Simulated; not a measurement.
A set of 12 reactions (group exchange), with CCSD(T)/CBS values in kJ/mol:

```csv
reaction,ΔE
`CBC(C)F` + `C[SiH2]O` → `CBC[SiH2]O` + `CCF`,-21.4
`[NH2][GaH][SiH2]O` + `CC(F)OC=N` → `CC(F)[O][GaH][NH2]` + `N=C[SiH2]O`,-71.0
`[CH3][In]([F])[O][SiH3]` + `C[SiH](N)O` → `C[Si](N)(O)[SiH3]` + `[CH3][In]([OH])[F]`,115.1
`[F][SnH2][AsH2]` + `BF` → `FB[AsH2]` + `[F][SnH3]`,50.6
`BO[SiH3]` + `C#CCO` → `OCBO[SiH3]` + `C#C`,-22.9
`CBCC#CC` + `CCC` → `CBC(C)C` + `CC#CC`,10.1
`CC[CH](O)[AlH2]` + `C1O[SiH2][SiH2]1` → `[AlH2][CH]1O[SiH2][SiH2]1` + `CCCO`,-28.9
`B[SiH](O)OC` + `C/C(Cl)=C\Cl` → `B/C(C)=C/Cl` + `CO[SiH](O)Cl`,-235.5
`O=CB[SiH2]F` + `CCS` → `CBC=O` + `F[SiH2]CS`,-65.7
`[AlH2][SiH3]` + `C#C[SiH2]N` → `C#C[SiH2][AlH][SiH3]` + NH₃,26.3
`OB(O)[Te]C(F)(F)F` + `CC(C)CF` → `CC(C)[Te]B(O)O` + `FCC(F)(F)F`,-23.5
`C=NC[SiH3]` + `[AlH2][CH2]Cl` → `[SiH3][CH2][AlH][CH2]Cl` + `C=N`,-99.3
```

Program: an electronic-structure code. Geometries: PBE0-D4/def2-TZVP. ΔE: electronic, gas phase. CCSD(T)/CBS adds triple-zeta CCSD(T) − MP2 to the extrapolated MP2 energy (def2 sets, frozen cores). This one scheme is used for every species. Double bonds are as drawn, so ΔE can hold a change between cis and trans. Functionals use def2-TZVPP. B3LYP here is the variant with VWN-RPA as its local correlation; programs differ in this. Elements past krypton have def2 core potentials. For As, Ga, In, Sn, Te outer-core shells are correlated without core-valence functions, which leaves a few kJ/mol of doubt a bond. Scalar relativity is left out up to krypton. Each species was taken in one conformer, which may not be the lowest. Close contacts that the SMILES don't draw, and that count in the energies: B···O 1.95 Å in `O=CB[SiH2]F`; Cl···Al 2.48 Å in `[SiH3][CH2][AlH][CH2]Cl`.

Task: Give the mean, mean absolute and largest difference (level minus CCSD(T)/CBS, kJ/mol) for: PBE-D4, PBE0-D4, B3LYP-D4, ωB97X-V, B2PLYP, PBE, PBE0, B3LYP, MP2/def2-TZVPP, SCS-MP2/def2-TZVPP, HF/def2-QZVPP, MP2/def2-QZVPP, MP2/CBS(def2), CCSD/CBS(def2). (Estimate.)

Result: the program gave:
```csv
level,mean,mean absolute,largest
PBE-D4,0.9,13.5,-35.8
PBE0-D4,-0.3,8.5,-25.1
B3LYP-D4,3.0,4.3,12.1
ωB97X-V,2.6,5.0,10.9
B2PLYP,3.1,4.0,11.4
PBE,2.4,13.6,-30.2
PBE0,1.1,8.5,22.6
B3LYP,5.5,6.2,14.7
MP2/def2-TZVPP,-1.1,4.4,-8.6
SCS-MP2/def2-TZVPP,1.7,5.3,16.5
HF/def2-QZVPP,6.3,14.3,62.3
MP2/def2-QZVPP,-0.8,4.4,-10.3
MP2/CBS(def2),-0.7,4.5,-11.0
CCSD/CBS(def2),0.9,2.6,12.0
```

The largest T1 diagnostic in the set is 0.019, for `O=CB[SiH2]F` (customary mark 0.02).

CCSD(T)/CBS is a level of theory with its own doubt, and the functionals carry their triple-zeta basis error, so these figures describe this set and don't rank the functionals.

Wall-clock times of runs on species here (4 to 16 atoms): PBE-D4/def2-TZVPP single point (48 runs), 0.4 to 9.1 s each on 2 to 4 threads, plus one NVIDIA H100 GPU for 4 of the runs; wB97X-V/def2-TZVPP single point (48 runs), 0.85 to 28 s each on 2 to 4 threads, plus one NVIDIA H100 GPU for 4 of the runs; MP2/def2-QZVPP single point (41 runs), 3.5 to 47 s each on 2 to 4 threads, plus one NVIDIA H100 GPU for 7 of the runs; PBE0-D4/def2-TZVP vibrational analysis (34 runs), 2.1 s to 5.1 min each on 2 to 4 threads, plus one NVIDIA H100 GPU for 4 of the runs. They ran on various AMD EPYC, Arm Neoverse and Intel Xeon processors (where recorded). Some hosts and some GPUs were shared, and the program was a development build.
